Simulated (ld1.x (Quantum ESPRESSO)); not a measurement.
# thorium (Th): PAW pseudisation with PBE, scalar-relativistic reference atom.

* Element: Th
* Generator: ld1.x (Quantum ESPRESSO) 7.5
* Type: PAW
* Functional: PBE
* Relativity: scalar-relativistic
* Frozen core: [Xe] 4f14 5d10 6s2
* Valence charge: 10
* Reference configuration: 5f0 6p6 6d2 7s1 7p0 (charge +1)
* Partial waves: 7s (bound): rcut 3.30, rcutus 3.50 bohr; 7s channel at 4.15 Ry: rcut 3.30, rcutus 3.50 bohr; 6p (bound): rcut 2.75, rcutus 3.25 bohr; 7p (bound, empty): rcut 2.75, rcutus 3.25 bohr; 6d (bound): rcut 2.55, rcutus 2.95 bohr; 6d channel at 1.85 Ry: rcut 2.55, rcutus 2.95 bohr; 5f (bound, empty): rcut 1.50, rcutus 2.00 bohr; 5f channel at -0.3 Ry: rcut 1.50, rcutus 2.00 bohr
* Local potential: all-electron potential smoothed inside 1.70 bohr (lloc = -1)
* Core correction: a·sin(br)/r model core, default radius (core density twice the valence density)
* Augmentation charge: BESSEL, radius 1.50 bohr

Problem. Does this generation succeed?

Solution. No. ld1.x (Quantum ESPRESSO) 7.5 stopped with "run_pseudo: Errors in PS-KS equation": the pseudo-atom solver did not find the valence states with the expected number of nodes, which is the usual sign of a ghost state. Before that it printed "Warning: n=1, l=0 expected 0 nodes, found 1".

Timing: the run behind this lasted 3.5 s of wall time on one thread (processor not recorded).
